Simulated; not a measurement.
All-electron atom: Po+ in [Xe] 4f14 5d10 6s1.5 6p3 7s0.5 (fractional occupations, a model configuration). Method: scalar-relativistic Kohn-Sham, r2SCAN, spin-unpolarised, spherical densities, finite nucleus; meta-GGA in the generalised Kohn-Sham scheme; Fermi nuclear charge, rms radius 5.5628 fm; computed with a radial shooting solver on a logarithmic mesh with Libxc functionals.

Local quantities along the radius. ELF = 1/(1 + alpha^2) is the electron localisation function; alpha = (tau - tau_W)/tau_unif compares the Pauli kinetic energy density with that of the uniform gas; 4 pi r^2 rho is in e/bohr; -r V(r) is the screened charge that the Kohn-Sham potential presents (atomic units); s = |grad rho|/(2 (3 pi^2)^(1/3) rho^(4/3)) is the reduced gradient. tau is taken from the large components.

r (bohr)    ELF    alpha  4 pi r^2 rho  -r V(r)       s
0.001583  0.999  0.02664         26.08    83.18  0.7473
0.001858  0.999  0.02905         32.06    83.02  0.7072
0.00218   0.999  0.03214         39.08    82.84  0.6751
0.002579  0.999  0.03638         47.62    82.62  0.6493
0.003027  0.998  0.04176         56.82    82.37  0.6320
0.003552  0.998  0.04899         66.90    82.08  0.6213
0.004202  0.996  0.05950         78.12    81.73  0.6173
0.004931  0.995  0.07370         88.90    81.34  0.6202
0.005786  0.991  0.09425         99.10    80.89  0.6297
0.006845  0.984   0.1267         108.3    80.34  0.6466
0.008032  0.970   0.1747         114.6    79.74  0.6688
0.009426  0.941   0.2502         117.9    79.06  0.6950
0.01106   0.879   0.3705         117.8    78.28  0.7205
0.01309   0.754   0.5709         114.4    77.31  0.7357
0.01536   0.581   0.8486         109.6    76.21  0.7210
0.01802   0.421    1.172         105.4    75.00  0.6567
0.02132   0.338    1.399         105.1    73.65  0.5313
0.02502   0.356    1.345         110.9    72.19  0.3957
0.02936   0.461    1.082         123.2    70.55  0.3035
0.03473   0.611   0.7971         140.3    68.69  0.2811
0.04075   0.714   0.6325         154.6    66.67  0.3155
0.04782   0.742   0.5898         160.6    64.42  0.3788
0.05612   0.683   0.6814         155.0    61.95  0.4458
0.06639   0.523   0.9547         140.3    59.08  0.4778
0.0779    0.375    1.291         127.9    56.15  0.4161
0.09142   0.363    1.324         127.0    53.00  0.2818
0.1081    0.509   0.9816         139.0    49.76  0.2057
0.1269    0.666   0.7082         150.6    46.40  0.2472
0.1489    0.711   0.6376         146.6    42.84  0.3517
0.1762    0.590   0.8329         122.5    38.91  0.4654
0.2067    0.358    1.340         96.34    35.08  0.4598
0.2426    0.299    1.532         86.42    31.21  0.2636
0.2847    0.489    1.023         94.67    27.81  0.1498
0.3368    0.685   0.6777         103.4    24.12  0.2232
0.3952    0.713   0.6348         94.50    20.72  0.3604
0.4638    0.601   0.8146         70.92    17.58  0.5046
0.5487    0.385    1.263         46.45    14.60  0.5740
0.6439    0.315    1.476         33.65    12.29  0.4591
0.7556    0.472    1.057         29.12    10.28  0.3483
0.8938    0.650   0.7332         25.78    8.410  0.3981
1.049     0.658   0.7204         20.48    6.860  0.5234
1.231     0.550   0.9050         14.28    5.552  0.6621
1.444     0.406    1.211         9.203    4.479  0.7640
1.709     0.332    1.420         5.832    3.683  0.7958
2.005     0.370    1.306         3.967    3.154  0.8114
2.353     0.451    1.104         2.719    2.736  0.9090
2.784     0.454    1.097         1.708    2.361   1.137
3.267     0.315    1.474        0.9886    1.973   1.457
3.833     0.134    2.545        0.5281    1.660   1.781
4.535     0.063    3.856        0.2785    1.624   1.920
5.321     0.081    3.375        0.1653    1.606   2.002
6.245     0.280    1.605       0.09770    1.907   2.510
7.328     0.595   0.8252       0.04858    1.493   3.805
8.669     0.777   0.5354       0.01717    1.154   6.573
10.17     0.832   0.4500      0.004475   0.6577   12.19
11.94     0.791   0.5146     0.0007889   0.1501   25.19

On this mesh the ELF has minima near r = 0.021, 0.091, 0.24, 0.64, 1.7, 4.5 bohr, which separate the shells, and maxima near 0.048 (0.74), 0.15 (0.71), 0.40 (0.71), 1.0 (0.66), 2.8 (0.45).

Cost: the calculation behind this took 0.2 s (wall time) on one thread of Arm Neoverse N1. The host was shared with other jobs, which can slow a run.
